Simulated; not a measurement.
C3H9N6Ru⁻, that is Ru(fmdH)3 with one electron more. The state is a triplet with charge -1. Geometry PBE0-D4/def2-SVP, that of the neutral doublet; atoms count from 1.

```xyz
19

Ru   -0.0002    0.0006    0.0006
N     1.8188   -0.7265    0.6763
C     2.2230    0.4562    1.0883
N     1.3031    1.3675    0.8531
H     2.3035   -1.5694    0.9547
H     3.2000    0.6565    1.5654
H     1.5180    2.3537    0.9161
N    -1.1293   -1.6866   -0.4143
C    -1.4559   -1.8695    0.8474
N    -0.9159   -0.9384    1.6048
H    -1.6121   -2.1782   -1.1546
H    -2.0956   -2.6909    1.2193
H    -0.8900   -1.0350    2.6112
N     0.4123    0.8352   -1.8506
C    -0.7672    1.4130   -1.9359
N    -1.4894    1.1504   -0.8675
H     1.1644    1.0903   -2.4769
H    -1.1045    2.0325   -2.7871
H    -2.4829    1.3386   -0.8503
```

In the def2 sets Ru takes a core potential; there is no spin–orbit coupling. The highest occupied level of the charge -1 triplet lies above zero (up to 3.25 eV). By energy differences it is unbound by 1.86 eV (vertical, against the charge 0 doublet, at PBE0-D4/def2-TZVP) and held by the finite basis. At PBE0-D4/def2-TZVP a singlet of charge -1 lies 1.92 eV below the triplet at the same geometry.

Problem. Estimate the Mulliken populations from the PBE0/def2-TZVP orbitals of the program.

Solution. 
```tsv
atom	charge (e)	spin (α − β)	d electrons
Ru1	0.74	1.63	6.33
N2	-0.45	-0.01	–
C3	0.08	0.01	–
N4	-0.46	0.02	–
H5	0.16	0.00	–
H6	0.01	0.00	–
H7	0.11	0.05	–
N8	-0.42	-0.02	–
C9	0.03	0.09	–
N10	-0.42	-0.02	–
H11	0.07	0.10	–
H12	0.02	0.00	–
H13	0.07	0.10	–
N14	-0.46	0.02	–
C15	0.08	0.01	–
N16	-0.45	-0.01	–
H17	0.11	0.05	–
H18	0.01	0.00	–
H19	0.16	0.00	–
```
Mulliken values depend strongly on the basis.

Problem. Where does the spin sit?

Solution. Summed by element: Ru 1.63, N -0.04, C 0.10, H 0.31, of 2 unpaired in all. Largest on single atoms: Ru1 1.63, H13 0.10, H11 0.10.

Problem. And the Mayer bond orders between heavy atoms (over 0.3)?

Solution. Ru1–N2 0.49 (2.07 Å); Ru1–N4 0.41 (2.07 Å); Ru1–N8 0.35 (2.07 Å); Ru1–N10 0.35 (2.07 Å); Ru1–N14 0.41 (2.07 Å); Ru1–N16 0.49 (2.07 Å); N2–C3 1.48 (1.32 Å); C3–N4 1.51 (1.32 Å); N8–C9 1.49 (1.32 Å); C9–N10 1.49 (1.32 Å); N14–C15 1.52 (1.32 Å); C15–N16 1.48 (1.32 Å).
